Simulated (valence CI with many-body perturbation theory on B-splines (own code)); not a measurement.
## Forbidden lines of Pa⁸⁺

Calculated by relativistic CI+MBPT: five valence electrons over a frozen Dirac-Fock core [Xe] 4f14 5d10, radial functions for each j: 7 s, 7 p, 7 d, 7 f, 4 g, 2 h, with the one-electron correlation potential Σ1 (screened to all orders), the two-electron term Σ2, the three-electron term Σ3, Breit, model QED; selected single and double excitations, second order for the rest, scaled by the run's own slope (own B-spline code, finite nucleus).

No measured spectrum was set against this ion. As an estimate, levels hold to about 250 cm⁻¹ or 0.2 % of their energy and the worst to 1 %, as in measured heavy ions of charge 2 to 7; those with d or f electrons hold less well. Core correlation moves these levels by up to 23000 cm⁻¹, and in measured spectra 5 to 20 % of such shifts remained as error; rates that hang on mixing are uncertain with them. Among the levels kept, up to 890 cm⁻¹ of a level comes from second order outside the variational space, and about a tenth of that is noise between levels of different J, which matters for small intervals.

Lines 1 to 50 of 120 in falling wavelength, among levels below 36.105 eV, chosen from the decays that carry over 1 % of a level's rate. Wavelengths and rates use the calculated energies, so an error of 400 cm⁻¹ moves a line at 9223 Å by 3.7 % and its rate by three times that or more. Electric multipoles are in the length gauge, E1 and E2 with the static RPA response of the core. S is in atomic units (e²a₀⁴ for E2 and M2, e²a₀⁶ for E3), for M1 in squared Bohr magnetons. Weak lines are less certain than strong ones. Lines between different terms over intervals too small for the method are left out, as are lines whose strength nearly cancels.

Levels are named by their leading jj configuration (3d3/2^4 stands for four electrons in 3d with j = 3/2), which in mixed levels can hold well under half, so a name can repeat and another be missing. Letters in brackets count levels of one name in rising energy.

| λ vac (Å) | Upper | Lower | Type | A (s⁻¹) | S (a.u.) |
| --- | --- | --- | --- | --- | --- |
| 9223 | (5f7/2 6s^2 6p1/2 6p3/2) J=11/2 | (5f5/2 6s^2 6p1/2 6p3/2) J=9/2 | M1 | 2.16e+01 | 7.55e+00 |
| 6187 | (5f7/2 6s^2 6p1/2^2) J=7/2 | (6s^2 6p1/2 6p3/2^2) J=5/2 | M1 | 2.50e+01 | 1.75e+00 |
| 4195 | (5f7/2 6s^2 6p1/2 6p3/2) J=9/2 [b] | (5f5/2 6s^2 6p1/2 6p3/2) J=7/2 [a] | M1 | 1.95e+01 | 5.35e-01 |
| 1456 | (5f5/2 6s^2 6p1/2 6p3/2) J=3/2 [a] | (6s^2 6p1/2 6p3/2^2) J=1/2 | M1 | 1.90e+02 | 8.70e-02 |
| 1427 | (5f5/2 6s^2 6p3/2^2) J=5/2 [a] | (6s^2 6p3/2^3) J=3/2 | M1 | 3.82e+02 | 2.47e-01 |
| 1411 | (5f5/2^2 6s^2 6p1/2) J=9/2 | (5f7/2 6s^2 6p1/2 6p3/2) J=9/2 [b] | M1 | 1.28e+02 | 1.33e-01 |
| 1404 | (5f5/2 6s^2 6p1/2 6p3/2) J=7/2 [a] | (5f5/2 6s^2 6p1/2^2) J=5/2 | M1 | 1.48e+03 | 1.22e+00 |
| 1404 | (5f5/2 6s^2 6p1/2 6p3/2) J=7/2 [a] | (5f5/2 6s^2 6p1/2^2) J=5/2 | E2 | 6.67e+01 | 2.60e+00 |
| 1389 | (5f5/2^2 6s^2 6p1/2) J=9/2 | (5f5/2 6s^2 6p1/2 6p3/2) J=7/2 [b] | M1 | 7.98e+01 | 7.93e-02 |
| 1374 | (5f5/2 6s^2 6p1/2 6p3/2) J=5/2 [a] | (5f5/2 6s^2 6p1/2^2) J=5/2 | M1 | 3.17e+03 | 1.83e+00 |
| 1350 | (5f5/2 6s^2 6p1/2 6p3/2) J=9/2 | (5f7/2 6s^2 6p1/2^2) J=7/2 | M1 | 2.09e+03 | 1.90e+00 |
| 1342 | (5f7/2 6s^2 6p1/2 6p3/2) J=7/2 [a] | (5f7/2 6s^2 6p1/2^2) J=7/2 | M1 | 4.08e+03 | 2.93e+00 |
| 1331 | (5f5/2 6s^2 6p1/2 6p3/2) J=3/2 [b] | (6s^2 6p1/2 6p3/2^2) J=1/2 | M1 | 1.03e+03 | 3.60e-01 |
| 1304 | (5f5/2 6s^2 6p1/2 6p3/2) J=3/2 [a] | (5f5/2 6s^2 6p1/2^2) J=5/2 | M1 | 1.87e+03 | 6.17e-01 |
| 1297 | (5f7/2 6s^2 6p1/2 6p3/2) J=9/2 [a] | (5f7/2 6s^2 6p1/2^2) J=7/2 | M1 | 3.96e+03 | 3.21e+00 |
| 1297 | (5f7/2 6s^2 6p1/2 6p3/2) J=9/2 [a] | (5f7/2 6s^2 6p1/2^2) J=7/2 | E2 | 6.73e+01 | 2.21e+00 |
| 1272 | (5f7/2 6s^2 6p1/2 6p3/2) J=5/2 [a] | (5f7/2 6s^2 6p1/2^2) J=7/2 | M1 | 3.26e+03 | 1.49e+00 |
| 1272 | (5f7/2 6s^2 6p1/2 6p3/2) J=5/2 [a] | (5f7/2 6s^2 6p1/2^2) J=7/2 | E2 | 1.09e+02 | 1.94e+00 |
| 1264 | (6s^2 6p1/2 6p3/2^2) J=3/2 | (6s^2 6p1/2^2 6p3/2) J=3/2 | M1 | 9.97e+03 | 2.99e+00 |
| 1264 | (6s^2 6p1/2 6p3/2^2) J=3/2 | (6s^2 6p1/2^2 6p3/2) J=3/2 | E2 | 1.72e+02 | 1.99e+00 |
| 1259 | (5f5/2^2 6s^2 6p1/2) J=9/2 | (5f5/2 6s^2 6p1/2 6p3/2) J=5/2 [b] | E2 | 6.01e+01 | 1.70e+00 |
| 1255 | (5f5/2 6s^2 6p1/2 6p3/2) J=9/2 | (5f5/2 6s^2 6p1/2^2) J=5/2 | E2 | 5.60e+01 | 1.56e+00 |
| 1249 | (5f5/2 6s^2 6p3/2^2) J=5/2 [a] | (5f5/2 6s^2 6p1/2 6p3/2) J=5/2 [b] | M1 | 1.36e+03 | 5.91e-01 |
| 1249 | (5f7/2 6s^2 6p1/2 6p3/2) J=7/2 [a] | (5f5/2 6s^2 6p1/2^2) J=5/2 | M1 | 6.57e+02 | 3.79e-01 |
| 1236 | (5f5/2 6s^2 6p1/2 6p3/2) J=5/2 [b] | (5f7/2 6s^2 6p1/2^2) J=7/2 | M1 | 3.36e+02 | 1.41e-01 |
| 1223 | (5f5/2 6s^2 6p1/2 6p3/2) J=7/2 [a] | (6s^2 6p1/2 6p3/2^2) J=5/2 | M1 | 1.28e+03 | 6.91e-01 |
| 1223 | (5f5/2 6s^2 6p1/2 6p3/2) J=7/2 [a] | (6s^2 6p1/2 6p3/2^2) J=5/2 | E2 | 4.44e+01 | 8.66e-01 |
| 1209 | (5f7/2 6s^2 6p1/2 6p3/2) J=9/2 [a] | (5f5/2 6s^2 6p1/2^2) J=5/2 | E2 | 5.44e+01 | 1.26e+00 |
| 1203 | (5f5/2 6s^2 6p1/2 6p3/2) J=3/2 [b] | (5f5/2 6s^2 6p1/2^2) J=5/2 | M1 | 1.68e+03 | 4.34e-01 |
| 1202 | (5f5/2^2 6s^2 6p1/2) J=9/2 | (5f7/2 6s^2 6p1/2 6p3/2) J=9/2 [a] | M1 | 5.68e+01 | 3.65e-02 |
| 1200 | (5f5/2 6s^2 6p1/2 6p3/2) J=5/2 [a] | (6s^2 6p1/2 6p3/2^2) J=5/2 | M1 | 2.84e+03 | 1.09e+00 |
| 1199 | (5f5/2 6s^2 6p3/2^2) J=5/2 [a] | (5f5/2 6s^2 6p1/2 6p3/2) J=3/2 [b] | M1 | 1.33e+03 | 5.12e-01 |
| 1197 | (6s^2 6p1/2 6p3/2^2) J=5/2 | (6s^2 6p1/2^2 6p3/2) J=3/2 | M1 | 8.80e+02 | 3.36e-01 |
| 1197 | (6s^2 6p1/2 6p3/2^2) J=5/2 | (6s^2 6p1/2^2 6p3/2) J=3/2 | E2 | 1.35e+02 | 1.78e+00 |
| 1195 | (5f7/2 6s^2 6p1/2 6p3/2) J=7/2 [b] | (5f7/2 6s^2 6p1/2^2) J=7/2 | M1 | 1.31e+03 | 6.63e-01 |
| 1195 | (5f7/2 6s^2 6p1/2 6p3/2) J=7/2 [b] | (5f7/2 6s^2 6p1/2^2) J=7/2 | E2 | 3.38e+02 | 5.88e+00 |
| 1187 | (5f7/2 6s^2 6p1/2 6p3/2) J=5/2 [a] | (5f5/2 6s^2 6p1/2^2) J=5/2 | E2 | 9.04e+01 | 1.14e+00 |
| 1177 | (5f7/2 6s^2 6p1/2 6p3/2) J=11/2 | (5f7/2 6s^2 6p1/2^2) J=7/2 | E2 | 4.21e+02 | 1.02e+01 |
| 1160 | (5f5/2^2 6s^2 6p1/2) J=9/2 | (5f5/2 6s^2 6p1/2 6p3/2) J=9/2 | M1 | 2.53e+02 | 1.47e-01 |
| 1147 | (5f5/2 6s^2 6p3/2^2) J=7/2 | (5f7/2 6s^2 6p1/2 6p3/2) J=7/2 [a] | M1 | 4.17e+03 | 1.87e+00 |
| 1146 | (5f5/2 6s^2 6p1/2 6p3/2) J=3/2 [a] | (6s^2 6p1/2 6p3/2^2) J=5/2 | M1 | 4.64e+03 | 1.04e+00 |
| 1142 | (5f5/2 6s^2 6p3/2^2) J=7/2 | (5f5/2 6s^2 6p1/2 6p3/2) J=9/2 | M1 | 1.13e+03 | 4.99e-01 |
| 1132 | (5f5/2 6s^2 6p1/2 6p3/2) J=7/2 [b] | (5f7/2 6s^2 6p1/2^2) J=7/2 | M1 | 8.69e+02 | 3.74e-01 |
| 1130 | (6s^2 6p3/2^3) J=3/2 | (6s^2 6p1/2 6p3/2^2) J=1/2 | M1 | 8.56e+02 | 1.83e-01 |
| 1120 | (5f7/2 6s^2 6p1/2 6p3/2) J=7/2 [b] | (5f5/2 6s^2 6p1/2^2) J=5/2 | E2 | 4.25e+02 | 5.35e+00 |
| 1120 | (5f7/2 6s^2 6p1/2 6p3/2) J=7/2 [b] | (5f5/2 6s^2 6p1/2^2) J=5/2 | M1 | 2.63e+02 | 1.10e-01 |
| 1118 | (5f7/2 6s^2 6p1/2 6p3/2) J=9/2 [b] | (5f7/2 6s^2 6p1/2^2) J=7/2 | E2 | 3.94e+02 | 6.14e+00 |
| 1118 | (5f7/2 6s^2 6p1/2 6p3/2) J=9/2 [b] | (5f7/2 6s^2 6p1/2^2) J=7/2 | M1 | 3.03e+02 | 1.57e-01 |
| 1108 | (5f5/2 6s^2 6p1/2 6p3/2) J=9/2 | (6s^2 6p1/2 6p3/2^2) J=5/2 | E2 | 2.82e+02 | 4.20e+00 |
| 1103 | (5f7/2 6s^2 6p1/2 6p3/2) J=7/2 [a] | (6s^2 6p1/2 6p3/2^2) J=5/2 | M1 | 3.19e+02 | 1.27e-01 |

The run behind this needed 15 min on one thread of Intel Xeon at 2.3 GHz. The host was shared, so the time is rough.
